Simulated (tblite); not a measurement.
Compound: C6H9B.
Numbering: `[BH2:1][C@@:2]12[CH:3]=[CH:4][C@@H:5]1[CH2:6][CH2:7]2` (hydrogens: H8, H9 on B1; H10 on C3; H11 on C4; H12 on C5; H13, H14 on C6; H15, H16 on C7)

Computed with GFN2-xTB (tblite), gas phase: L-BFGS steps from a force-field or distance-geometry start until the largest atomic force falls under 0.01 eV/Å.

Step 24: E = -505.6619 eV
```
atom  x, y, z in Å  |  force x, y, z in eV/Å
B1      1.8094   -0.8248    0.7461    0.022  -0.002   0.011
C2      0.5779   -0.2231    0.0247    0.024   0.011  -0.006
C3      0.0058   -1.0782   -1.0921    0.002   0.002   0.007
C4     -1.2165   -1.1538   -0.5739   -0.007   0.004   0.010
C5     -0.8958   -0.2634    0.5820    0.029   0.026  -0.014
C6     -1.0322    1.2383    0.2367   -0.001   0.013  -0.013
C7      0.4110    1.2877   -0.2749   -0.007   0.006   0.000
H8      2.8176   -0.2327    0.7971    0.000  -0.002   0.022
H9      1.7333   -1.8943    1.2148   -0.011   0.012   0.002
H10     0.4732   -1.4403   -1.9902    0.001  -0.020   0.013
H11    -2.1345   -1.6247   -0.8782   -0.025   0.009  -0.009
H12    -1.1486   -0.5664    1.5944    0.007  -0.017  -0.040
H13    -1.7909    1.4429   -0.5165   -0.030   0.007   0.004
H14    -1.2162    1.8687    1.1039    0.016  -0.031   0.016
H15     1.0623    1.9100    0.3356    0.012  -0.011  -0.012
H16     0.5365    1.5630   -1.3210   -0.033  -0.007   0.009
```

Step 25: E = -505.6622 eV
```
atom  x, y, z in Å  |  force x, y, z in eV/Å
B1      1.8096   -0.8243    0.7476    0.007   0.003  -0.001
C2      0.5782   -0.2230    0.0239    0.023   0.011   0.017
C3      0.0060   -1.0784   -1.0926    0.017   0.012   0.010
C4     -1.2165   -1.1532   -0.5748   -0.002   0.003   0.003
C5     -0.8960   -0.2637    0.5813    0.043   0.029   0.002
C6     -1.0323    1.2382    0.2383    0.008   0.022  -0.021
C7      0.4099    1.2883   -0.2759    0.014  -0.021  -0.006
H8      2.8181   -0.2324    0.8002   -0.006  -0.003   0.023
H9      1.7323   -1.8944    1.2154   -0.009   0.016   0.002
H10     0.4754   -1.4392   -1.9900   -0.007  -0.025   0.009
H11    -2.1345   -1.6228   -0.8791   -0.037   0.000  -0.015
H12    -1.1491   -0.5675    1.5934    0.009  -0.019  -0.040
H13    -1.7916    1.4439   -0.5136   -0.037   0.010  -0.001
H14    -1.2150    1.8678    1.1064    0.018  -0.032   0.018
H15     1.0646    1.9106    0.3316   -0.005  -0.013  -0.020
H16     0.5332    1.5589   -1.3237   -0.036   0.007   0.020
```

Step 26: E = -505.6627 eV
```
atom  x, y, z in Å  |  force x, y, z in eV/Å
B1      1.8101   -0.8234    0.7497   -0.015   0.009  -0.014
C2      0.5790   -0.2227    0.0231    0.014   0.007   0.039
C3      0.0065   -1.0784   -1.0931    0.029   0.018   0.012
C4     -1.2164   -1.1522   -0.5761    0.005   0.004  -0.009
C5     -0.8956   -0.2636    0.5802    0.044   0.021   0.017
C6     -1.0324    1.2385    0.2405    0.017   0.024  -0.025
C7      0.4085    1.2888   -0.2774    0.037  -0.047  -0.016
H8      2.8187   -0.2320    0.8054   -0.011  -0.002   0.022
H9      1.7306   -1.8940    1.2162   -0.006   0.018   0.002
H10     0.4787   -1.4382   -1.9895   -0.017  -0.031   0.006
H11    -2.1352   -1.6199   -0.8807   -0.036  -0.004  -0.017
H12    -1.1495   -0.5697    1.5913    0.011  -0.019  -0.031
H13    -1.7933    1.4457   -0.5092   -0.038   0.014  -0.002
H14    -1.2129    1.8659    1.1104    0.021  -0.029   0.018
H15     1.0679    1.9113    0.3252   -0.023  -0.010  -0.026
H16     0.5276    1.5530   -1.3273   -0.034   0.028   0.025
```

Step 27: E = -505.6634 eV
```
atom  x, y, z in Å  |  force x, y, z in eV/Å
B1      1.8104   -0.8222    0.7523   -0.031   0.011  -0.022
C2      0.5803   -0.2223    0.0224   -0.001  -0.003   0.046
C3      0.0076   -1.0782   -1.0937    0.033   0.014   0.012
C4     -1.2161   -1.1508   -0.5780    0.013   0.008  -0.022
C5     -0.8945   -0.2632    0.5788    0.025   0.004   0.023
C6     -1.0320    1.2392    0.2429    0.021   0.014  -0.021
C7      0.4073    1.2887   -0.2796    0.046  -0.058  -0.023
H8      2.8192   -0.2315    0.8125   -0.013   0.001   0.021
H9      1.7281   -1.8931    1.2172   -0.001   0.014   0.005
H10     0.4827   -1.4379   -1.9887   -0.027  -0.035   0.004
H11    -2.1367   -1.6161   -0.8831   -0.015   0.001  -0.015
H12    -1.1495   -0.5729    1.5880    0.012  -0.016  -0.011
H13    -1.7960    1.4482   -0.5035   -0.028   0.017   0.002
H14    -1.2101    1.8629    1.1160    0.027  -0.022   0.013
H15     1.0720    1.9119    0.3165   -0.038   0.000  -0.027
H16     0.5196    1.5461   -1.3316   -0.025   0.048   0.018
```

**Question.** Estimate the geometry and energy of step 28. (The exact step hangs on the optimiser's Hessian estimate; all steps are aligned on step 27, rigid shifts and turns removed.)

**Answer.** E = -505.6639 eV, largest force 0.060 eV/Å
```
atom  x, y, z in Å  |  force x, y, z in eV/Å
B1      1.8103   -0.8207    0.7545   -0.030   0.008  -0.018
C2      0.5816   -0.2219    0.0224   -0.013  -0.012   0.031
C3      0.0092   -1.0779   -1.0939    0.024   0.001   0.009
C4     -1.2157   -1.1492   -0.5803    0.017   0.012  -0.025
C5     -0.8929   -0.2627    0.5776   -0.006  -0.015   0.015
C6     -1.0313    1.2402    0.2449    0.017  -0.004  -0.011
C7      0.4068    1.2879   -0.2819    0.031  -0.043  -0.024
H8      2.8191   -0.2309    0.8196   -0.013   0.005   0.018
H9      1.7255   -1.8918    1.2182    0.003   0.007   0.008
H10     0.4863   -1.4388   -1.9875   -0.032  -0.035   0.002
H11    -2.1384   -1.6121   -0.8858    0.016   0.012  -0.012
H12    -1.1489   -0.5765    1.5847    0.010  -0.012   0.011
H13    -1.7990    1.4508   -0.4980   -0.010   0.019   0.012
H14    -1.2070    1.8597    1.1217    0.036  -0.013   0.002
H15     1.0754    1.9123    0.3077   -0.041   0.012  -0.021
H16     0.5114    1.5406   -1.3353   -0.010   0.059   0.001
```

The energy changes by -0.0006 eV. The first-order estimate −F·Δx gives -0.0008 eV and the mean of the old and new forces, exact on a quadratic surface, -0.0006 eV. The step makes an angle of 76° with the force vector and moves no atom by more than 0.011 Å.

What follows is the cost of the whole relaxation. Hardware: Arm Neoverse V2, one thread, shared host with 32 logical CPUs at a one-minute load of 10. Cost: 0.37 s.
